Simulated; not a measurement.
The numbers below are computed, except where a source is named.
Species: Ho+. Configuration: [Xe] 4f11 6s1. Code: a radial shooting solver on a logarithmic mesh with Libxc functionals. Model: Dirac Kohn-Sham, LDA (Slater exchange, VWN5 correlation), spin-unpolarised, spherical densities, finite nucleus; open shells fill j = l - 1/2 first; Fermi nuclear charge, rms radius 5.2022 fm.

Normalised radial functions P(r) = r R(r) (large component), r in bohr:

r           4d5/2    5p1/2    5p3/2
0.001015   0.0000   0.0036   0.0007
0.001182   0.0000   0.0043   0.0009
0.001387   0.0000   0.0052   0.0013
0.001615   0.0000   0.0062   0.0017
0.00188    0.0000   0.0074   0.0023
0.002188   0.0001   0.0090   0.0030
0.002548   0.0001   0.0108   0.0040
0.002966   0.0002   0.0132   0.0053
0.003481   0.0003   0.0162   0.0071
0.004052   0.0004   0.0198   0.0093
0.004717   0.0006   0.0242   0.0122
0.005491   0.0010   0.0297   0.0160
0.006393   0.0015   0.0365   0.0208
0.007442   0.0023   0.0447   0.0270
0.008734   0.0036   0.0553   0.0352
0.01017    0.0055   0.0675   0.0450
0.01184    0.0082   0.0819   0.0570
0.01378    0.0124   0.0987   0.0716
0.01604    0.0185   0.1178   0.0887
0.01867    0.0275   0.1390   0.1085
0.02174    0.0403   0.1616   0.1305
0.02551    0.0597   0.1852   0.1550
0.0297     0.0857   0.2056   0.1779
0.03458    0.1213   0.2209   0.1980
0.04025    0.1688   0.2273   0.2118
0.04686    0.2306   0.2204   0.2151
0.05455    0.3080   0.1955   0.2030
0.06402    0.4063   0.1459   0.1686
0.07453    0.5124   0.0748   0.1122
0.08676    0.6232  -0.0167   0.0331
0.101      0.7255  -0.1203  -0.0632
0.1176     0.8003  -0.2208  -0.1645
0.1369     0.8235  -0.2972  -0.2521
0.1606     0.7644  -0.3259  -0.3045
0.187      0.6076  -0.2840  -0.2939
0.2177     0.3447  -0.1678  -0.2115
0.2535    -0.0111   0.0099  -0.0621
0.2951    -0.4227   0.2135   0.1282
0.3435    -0.8316   0.3899   0.3131
0.4031    -1.1845   0.4843   0.4414
0.4693    -1.3861   0.4449   0.4521
0.5463    -1.4286   0.2720   0.3348
0.636     -1.3219  -0.0041   0.1053
0.7404    -1.1072  -0.3256  -0.1899
0.8619    -0.8415  -0.6246  -0.4893
1.003     -0.5793  -0.8436  -0.7336
1.178     -0.3496  -0.9516  -0.8866
1.371     -0.1929  -0.9346  -0.9179
1.596     -0.0941  -0.8243  -0.8500
1.858     -0.0400  -0.6585  -0.7128
2.163     -0.0146  -0.4771  -0.5434
2.518     -0.0044  -0.3124  -0.3760
2.955     -0.0010  -0.1780  -0.2285
3.44      -0.0002  -0.0923  -0.1269
4.005     0.0000  -0.0418  -0.0621
4.662     0.0000  -0.0162  -0.0263
5.427     0.0000  -0.0052  -0.0094
6.318     0.0000  -0.0014  -0.0028
7.414     0.0000  -0.0003  -0.0006
8.632     0.0000  0.0000  -0.0001
10.05     0.0000  0.0000  0.0000
11.7      0.0000  0.0000  0.0000

4d5/2: eigenvalue -162.25 eV, 1 radial node at r = 0.252 bohr, <r> = 0.602 bohr, 90 % of the charge inside 0.906 bohr. 5p1/2: eigenvalue -36.230 eV, 3 radial nodes at r = 0.0846, 0.252, 0.635 bohr, <r> = 1.44 bohr, 90 % of the charge inside 2.13 bohr. 5p3/2: eigenvalue -31.159 eV, 3 radial nodes at r = 0.0916, 0.267, 0.673 bohr, <r> = 1.55 bohr, 90 % of the charge inside 2.30 bohr.

Run time: the run behind this took 0.16 s of wall time on one thread (processor not recorded).
